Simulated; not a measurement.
`C/N=C(\C)N` and `C/N=C(\C)[SiH3]` differ in one atom or group.

PBE0-D4/def2-TZVP geometries, multiplicity 1. Each molecule was computed in one conformer, which needn't be the lowest.

| property | `C/N=C(\C)N` |
| --- | --- |
| HOMO energy (B3LYP/def2-TZVPP) / eV | -6.25 |
| HOMO–LUMO gap (B3LYP/def2-TZVPP) / eV | 6.87 |
| HOMO energy (PBE/def2-TZVPP) / eV | -5.22 |
| size of the dipole moment (ωB97M-V/def2-TZVPP) / D | 2.49 |
| HOMO–LUMO gap (ωB97M-V/def2-TZVPP) / eV | 11.12 |
| LUMO energy (ωB97M-V/def2-TZVPP) / eV | 2.41 |

(1) Give the same properties after the change, and the shifts. (An estimate is asked.)

Answers

(1) Computed: 
```csv
property,`C/N=C(\C)[SiH3]`,shift
HOMO energy (B3LYP/def2-TZVPP) / eV,-6.61,-0.36
HOMO–LUMO gap (B3LYP/def2-TZVPP) / eV,5.79,-1.08
HOMO energy (PBE/def2-TZVPP) / eV,-5.43,-0.21
size of the dipole moment (ωB97M-V/def2-TZVPP) / D,2.12,-0.37
HOMO–LUMO gap (ωB97M-V/def2-TZVPP) / eV,10.74,-0.38
LUMO energy (ωB97M-V/def2-TZVPP) / eV,1.58,-0.83
```

With PBE0 the HOMO falls by 0.38 eV and the LUMO falls by 1.54 eV, so the gap narrows by about 1.16 eV. PBE moves the HOMO by -0.21 eV and ωB97M-V by -0.45 eV. Dipoles are sizes alone; their direction can turn.

B3LYP here is the variant with VWN-RPA as its local correlation; programs differ in this.

Positive LUMOs are unbound, so they and the gaps depend on the basis.

Wall times of runs on species here (13 to 14 atoms): PBE0-D4/def2-TZVPP single point (2 runs), 2.7 to 3.5 s each; wB97M-V/def2-TZVPP single point (2 runs), 12 to 14 s each; PBE0-D4/def2-TZVP relaxation (2 runs), 23 to 54 s each. They ran on 4 threads of Arm Neoverse V1. The hosts were shared, so the times are rough. The program was a development build.
